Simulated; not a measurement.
Reactions of C₃H₈Si₂ (`C#C[SiH2][SiH2]C`).

Computed with an electronic-structure code on PBE0-D4/def2-TZVP structures; ΔE is electronic, products minus reactants. CCSD(T)/CBS is the MP2 limit (def2-TZVPP, def2-QZVPP) plus CCSD(T) − MP2 in def2-TZVPP, frozen cores. This one scheme is used for every species. For As, Ga outer-core shells are correlated without core-valence functions, which leaves a few kJ/mol of doubt a bond. Scalar relativity is left out up to krypton. Each species was taken in one conformer, which may not be the lowest.

**Question.** Order these by ΔE at CCSD(T)/CBS, lowest first. (Estimate.)
A. `C#C[SiH2][SiH2]C` + `CCC=O` → `C[SiH2]C=O` + `C#C[SiH2]CC`
B. `C#C[SiH2][SiH2]C` + `[AsH3]` → `C[SiH2][SiH2][AsH2]` + `C#C`
C. `C#C[SiH2][SiH2]C` + `NCF` → `C[SiH2]C(N)F` + `C#C[SiH3]`
D. `C#C[SiH2][SiH2]C` + `[BH2][GaH2]` → `[BH2][GaH][SiH2]C` + `C#C[SiH3]`
E. `C#C[SiH2][SiH2]C` + `OCC=S` → `C[SiH2]CC=S` + `C#C[SiH2]O`
F. `C#C[SiH2][SiH2]C` + `BS` → `BS[SiH2]C` + `C#C[SiH3]`
G. `C#C[SiH2][SiH2]C` + H₂O → `C#C[SiH2]O` + `C[SiH3]`
H. `C#C[SiH2][SiH2]C` + `C=N` → `C[SiH2][SiH2]C=N` + `C#C`

**Answer.** E (-176.3 kJ/mol), G (-88.6 kJ/mol), F (-54.0 kJ/mol), D (-18.0 kJ/mol), B (+1.3 kJ/mol), A (+13.4 kJ/mol), C (+24.8 kJ/mol), H (+44.4 kJ/mol).

Largest T1 diagnostic: 0.016, for `OCC=S`.

Wall-clock times of runs on species here (3 to 14 atoms): PBE0-D4/def2-TZVPP single point (21 runs), 0.2 to 4.8 s each; CCSD(T)/def2-TZVPP single point (21 runs), 0.3 s to 15 min each. They ran on 2 to 4 threads of various AMD EPYC, Arm Neoverse and Intel Xeon processors (where recorded). Some hosts were shared, so the times are rough. The program was a development build.
